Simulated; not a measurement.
All-electron atom: Sr2+ in [Ar] 3d10 4s2 4p4 5s2 (not the ground configuration). Calculated with a radial shooting solver on a logarithmic mesh with Libxc functionals: scalar-relativistic Kohn-Sham, AM05, spin-polarised, spherical densities, finite nucleus; open shells are filled with parallel spins first (spin-orbit coupling, left out, can overturn this in heavy ions); Fermi nuclear charge, rms radius 4.224 fm.

Local quantities along the radius. ELF = 1/(1 + alpha^2) is the electron localisation function; alpha = (tau - tau_W)/tau_unif compares the Pauli kinetic energy density with that of the uniform gas (summed over spins); -r V(r) is the screened charge that the Kohn-Sham potential of spin up presents (atomic units). tau is taken from the large components.

| r (bohr) | ELF | alpha | -r V(r) |
|---|---|---|---|
| 0.001524 | 1.000 | 0.02031 | 37.75 |
| 0.002016 | 1.000 | 0.02051 | 37.67 |
| 0.002689 | 1.000 | 0.02131 | 37.56 |
| 0.003557 | 0.999 | 0.02283 | 37.41 |
| 0.004745 | 0.999 | 0.02547 | 37.21 |
| 0.006278 | 0.999 | 0.02969 | 36.95 |
| 0.008373 | 0.999 | 0.03693 | 36.60 |
| 0.01108 | 0.998 | 0.04920 | 36.16 |
| 0.01478 | 0.995 | 0.07295 | 35.57 |
| 0.01955 | 0.986 | 0.1207 | 34.84 |
| 0.02608 | 0.948 | 0.2341 | 33.89 |
| 0.0345 | 0.796 | 0.5056 | 32.74 |
| 0.04602 | 0.456 | 1.093 | 31.30 |
| 0.06089 | 0.301 | 1.525 | 29.62 |
| 0.08121 | 0.471 | 1.060 | 27.62 |
| 0.1075 | 0.727 | 0.6122 | 25.37 |
| 0.1433 | 0.764 | 0.5551 | 22.77 |
| 0.1896 | 0.485 | 1.031 | 20.00 |
| 0.2529 | 0.268 | 1.651 | 17.01 |
| 0.3346 | 0.567 | 0.8736 | 14.08 |
| 0.4463 | 0.775 | 0.5381 | 11.21 |
| 0.5905 | 0.677 | 0.6904 | 8.870 |
| 0.7876 | 0.275 | 1.623 | 6.960 |
| 1.042 | 0.343 | 1.384 | 5.664 |
| 1.39 | 0.728 | 0.6105 | 4.659 |
| 1.839 | 0.389 | 1.253 | 3.820 |
| 2.453 | 0.150 | 2.379 | 3.181 |
| 3.246 | 0.734 | 0.6015 | 2.918 |
| 4.329 | 0.989 | 0.1052 | 2.605 |
| 5.727 | 0.999 | 0.02825 | 2.374 |
| 7.639 | 1.000 | 0.01029 | 2.216 |

On this mesh the ELF has minima near r = 0.061, 0.25, 0.90, 2.5 bohr, which separate the shells, and maxima near 0.12 (0.78), 0.45 (0.78), 1.4 (0.73).

Time and hardware: the calculation behind this needed 0.27 s on one thread (processor not recorded).
